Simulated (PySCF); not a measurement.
Al2(mu-F)2(Me)4 (C₄H₁₂Al₂F₂), SMILES [F][Al]([CH3])[CH3].[Al]([CH3])([F])[CH3] (of the two monomers; the molecule is their bridged dimer), neutral, multiplicity 1.

Geometry: PBE0-D3(BJ)/def2-SVP. The isomer is the one that the SMILES or the coordinates give; other isomers of the formula were not compared.

Calculation: PBE0-D3(BJ)/def2-SVP (PySCF 2.14.0).

Frequencies are harmonic and unscaled.

```tsv
mode	ν (cm⁻¹)	IR (km/mol)	moving atoms (share of kinetic energy)
1	46	0.1	C 59 %, H 24 %, F 17 %
2	57	0.0	H 95 %
3	65	0.0	H 99 %
4	67	0.0	H 97 %
5	72	0.0	H 98 %
6	80	0.0	C 62 %, H 38 %
7	129	0.0	C 63 %, H 35 %
8	144	3.0	H 34 %, C 32 %, F 18 %, Al 16 %
9	152	8.1	C 40 %, H 36 %, Al 15 %, F 9 %
10	158	0.0	C 44 %, Al 33 %, H 23 %
11	170	0.0	Al 46 %, H 29 %, C 14 %, F 11 %
12	180	0.0	F 78 %, H 12 %, C 10 %
13	278	28.9	F 56 %, C 17 %, H 16 %, Al 12 %
14	337	0.0	Al 47 %, C 21 %, F 18 %, H 14 %
15	427	0.0	F 75 %, Al 24 %
16	492	26.6	F 53 %, Al 28 %, H 17 %
17	512	116.7	F 51 %, C 33 %, H 9 %
18	533	0.0	F 66 %, C 26 %
19	599	0.0	H 76 %, C 23 %
20	601	156.8	C 37 %, Al 29 %, H 20 %, F 14 %
21	607	0.0	H 81 %, C 19 %
22	612	0.0	H 80 %, C 19 %
23	615	11.2	H 69 %, C 27 %
24	626	0.0	C 32 %, H 28 %, Al 25 %, F 15 %
25	686	0.0	H 69 %, C 22 %
26	718	370.8	H 65 %, C 22 %, Al 13 %
27	724	0.0	Al 48 %, C 32 %, H 20 %
28	737	239.4	H 56 %, Al 20 %, C 19 %
29	753	278.5	Al 49 %, C 28 %, H 22 %
30	759	0.0	H 52 %, Al 27 %, C 20 %
31	1217	50.1	H 79 %, C 21 %
32	1219	0.0	H 77 %, C 23 %
33	1222	0.0	H 79 %, C 20 %
34	1223	123.0	H 77 %, C 22 %
35	1416	0.0	H 95 %
36	1420	0.0	H 95 %
37	1420	0.0	H 95 %
38	1424	2.0	H 96 %
39	1425	0.3	H 96 %
40	1426	0.0	H 96 %
41	1429	0.0	H 96 %
42	1430	8.8	H 96 %
43	3045	0.0	H 97 %
44	3045	8.5	H 97 %
45	3046	1.0	H 97 %
46	3046	0.0	H 97 %
47	3143	0.0	H 91 %, C 9 %
48	3143	0.0	H 91 %, C 9 %
49	3143	0.0	H 91 %, C 9 %
50	3143	21.6	H 91 %, C 9 %
51	3148	0.0	H 91 %, C 9 %
52	3149	23.8	H 91 %, C 9 %
53	3149	5.2	H 91 %, C 9 %
54	3149	0.0	H 91 %, C 9 %
```
